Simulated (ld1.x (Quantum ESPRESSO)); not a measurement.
Building the RRKJ potential for curium (Cm) (PBE, scalar-relativistic).

Input for ld1.x (Quantum ESPRESSO) 7.5:

```
&input
   title='Cm', zed=96., rel=1, dft='PBE', iswitch=3,
   config='[Rn] 5f7 6d1.5 7s1.5 7p0',
   nld=4, rlderiv=3.85, eminld=-6.0, emaxld=5.0, deld=0.02
 /
 &inputp
   pseudotype=2, tm=.false., lloc=2,
   nlcc=.false.,
   file_pseudopw='Cm.UPF', file_wfcaegen='ae.wfc', file_wfcncgen='nc.wfc', file_beta='beta', file_chi='chi'
 /
4
6S  1  0   2.00   0.00  0.70  0.70  0.0
6P  2  1   6.00   0.00  1.55  1.55  0.0
5F  4  3   7.00   0.00  1.45  1.45  0.0
6D  3  2   1.50   0.00  3.55  3.55  0.0
 &test
   configts(1)='5f7 6s2 6p6 6d1.5 7s1.5 7p0'
 /
```

Command:

```bash
ld1.x < Cm.in > Cm.out
```

Resulting log (shortened: banner, matrices, multipoles, cross overlaps and the repeated all-electron block are left out):

```
[... start of the log left out ...]
     s(2S/2S) =  1.000000  <r> =   0.0536  <r2> =    0.0034  r(max) =   0.0450
     s(2P/2P) =  1.000000  <r> =   0.0506  <r2> =    0.0031  r(max) =   0.0392
     s(3S/3S) =  1.000000  <r> =   0.1385  <r2> =    0.0220  r(max) =   0.1285
     s(3P/3P) =  1.000000  <r> =   0.1439  <r2> =    0.0240  r(max) =   0.1318
     s(4S/4S) =  1.000000  <r> =   0.2986  <r2> =    0.1006  r(max) =   0.2860
     s(4P/4P) =  1.000000  <r> =   0.3237  <r2> =    0.1189  r(max) =   0.3082
     s(3D/3D) =  1.000000  <r> =   0.1312  <r2> =    0.0201  r(max) =   0.1079
     s(5S/5S) =  1.000000  <r> =   0.6128  <r2> =    0.4196  r(max) =   0.5831
     s(5P/5P) =  1.000000  <r> =   0.6923  <r2> =    0.5377  r(max) =   0.6526
     s(4D/4D) =  1.000000  <r> =   0.3351  <r2> =    0.1291  r(max) =   0.3082
     s(6S/6S) =  1.000000  <r> =   1.3438  <r2> =    2.0180  r(max) =   1.2345
     s(5D/5D) =  1.000000  <r> =   0.8043  <r2> =    0.7342  r(max) =   0.7303
     s(4F/4F) =  1.000000  <r> =   0.3275  <r2> =    0.1250  r(max) =   0.2653
     s(6P/6P) =  1.000000  <r> =   1.6845  <r2> =    3.2009  r(max) =   1.4891
     s(5F/5F) =  1.000000  <r> =   1.2332  <r2> =    1.8872  r(max) =   0.9145
     s(6D/6D) =  1.000000  <r> =   3.2884  <r2> =   13.3763  r(max) =   2.2777
     s(7S/7S) =  1.000000  <r> =   3.8650  <r2> =   16.9768  r(max) =   3.2728
     s(7P/7P) =  1.000000  <r> =   6.1297  <r2> =   43.5634  r(max) =   4.8825

     ------------------------ End of All-electron run ------------------------

     --------------------- Generating NC pseudopotential ---------------------

      Generating local pot.: lloc=2, matching radius rcloc =   3.5500
     Message from routine compute phi:
     negative determinant

      ld= -48.228268 f2ae -2.620972 faenor  0.085595
           0        1296        1295   100.54966741267282

 %%%%%%%%%%%%%%%%%%%%%%%%%%%%%%%%%%%%%%%%%%%%%%%%%%%%%%%%%%%%%%%%%%%%%%%%%%%%%%
     Error in routine compute_chi (1):
     n is too large
 %%%%%%%%%%%%%%%%%%%%%%%%%%%%%%%%%%%%%%%%%%%%%%%%%%%%%%%%%%%%%%%%%%%%%%%%%%%%%%

     stopping ...
```

The run stopped because the Bessel-function wave could not be built (negative determinant in compute_phi), and the routine for χ then failed on it.

The run took about 0.18 s on one core of a shared server CPU.
